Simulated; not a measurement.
`C[Se]BCF` + `O[SiH2]O` → `O[SiH2]OCF` + `B[Se]C`  (substitution at a C–B bond)

Gas-phase electronic energies from the program, PBE0-D4/def2-TZVP geometries. CBS: MP2 limit from def2 TZ/QZ plus the TZ coupled-cluster correction, frozen cores. DFT in def2-TZVPP. B3LYP here is the variant with VWN-RPA as its local correlation; programs differ in this. For Se outer-core shells are correlated without core-valence functions, which leaves a few kJ/mol of doubt a bond. Scalar relativity is left out up to krypton. One conformer a species, not always the lowest.

Is it downhill or uphill in electronic energy at CCSD(T)/CBS, and by how much? (An estimate is asked.)

The calculation gave: Uphill: ΔE = +10.6 kcal/mol.

What do these levels give: B3LYP-D4, ωB97M-V, B2PLYP, r2SCAN, MP2/CBS(def2), CCSD/CBS(def2)? (Best estimate.)

The calculation gave: B3LYP-D4 9.5, ωB97M-V 10.1, B2PLYP 9.7, r2SCAN 10.0, MP2/CBS(def2) 11.7, CCSD/CBS(def2) 10.7 kcal/mol.

Largest T1 diagnostic among the species: 0.013.

In def2-TZVPP, CCSD(T) changes the Hartree–Fock value by +2.4 kcal/mol (the triples alone add −0.0 kcal/mol) and MP2 changes it by +3.4 kcal/mol.

Wall-clock times of runs on species here (7 to 11 atoms): PBE0-D4/def2-TZVPP single point (4 runs), 0.9 to 4 s each; PBE0-D4/def2-TZVP vibrational analysis (2 runs), 27 s to 3.3 min each. They ran on 2 to 4 threads of Arm Neoverse N1 or Arm Neoverse V1 (where recorded). Some hosts were shared, and the program was a development build.
